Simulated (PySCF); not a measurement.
Choosing a molecule for a target property.

All species are isolated and taken at one optimised geometry, non-relativistic unless stated; the electronic structure was computed with PySCF and density fitting.

The conformers computed, where there is a choice (atom-mapped SMILES and torsion angles):
- `[CH2:1]=[N:2][Si@H:3]([NH:4][CH3:5])[N:6]([CH3:7])[SiH2:8][CH3:9]`: C1–N2–Si3–N4 -123°, N2–Si3–N4–C5 180°, N2–Si3–N6–C7 156°, Si3–N6–Si8–C9 -28°
- `[CH3:1][O:2][CH2:3][O:4][SiH:5]([SiH3:6])[SiH3:7]`: C1–O2–C3–O4 -73°, O2–C3–O4–Si5 -62°, C3–O4–Si5–Si6 43°
- `[F:1][Si@:2]1([P:3]([SiH3:4])[SiH3:5])[CH2:6][CH2:7][SiH2:8]1`: F1–Si2–P3–Si4 171°
- `[CH3:1][CH2:2][Si@@H:3]([F:4])[C@@H:5]([SiH3:6])[CH2:7][NH:8][CH3:9]`: C1–C2–Si3–F4 55°, C2–Si3–C5–Si6 -165°, Si3–C5–C7–N8 -39°, C5–C7–N8–C9 174°

Question: Wanted: dipole moment below 1.7 D (PBE0/pcSseg-1) and HOMO energy above -7 eV (PBE0/pcSseg-1), at GFN2-xTB geometries. Which candidate meets both?
A. `F[Si@]1(P([SiH3])[SiH3])CC[SiH2]1`
B. `CC[Si@@H](F)[C@@H]([SiH3])CNC`
C. `COCO[SiH]([SiH3])[SiH3]`
D. `C=N[Si@H](NC)N(C)[SiH2]C`

Answer: D. Computed values:
| species | dipole moment | HOMO energy |
| --- | --- | --- |
| C=N[Si@H](NC)N(C)[SiH2]C | 0.82 D | -6.38 eV |
| COCO[SiH]([SiH3])[SiH3] | 1.39 D | -7.93 eV |
| F[Si@]1(P([SiH3])[SiH3])CC[SiH2]1 | 1.95 D | -7.09 eV |
| CC[Si@@H](F)[C@@H]([SiH3])CNC | 2.62 D | -6.80 eV |

Cost: 4 timed runs behind this (PBE0/pcSseg-1 NMR shielding; inputs of 19 to 25 atoms) took 64 s to 2.2 min of wall time each, on one thread of Arm Neoverse N1. The hosts were shared with other jobs, which can slow a run.
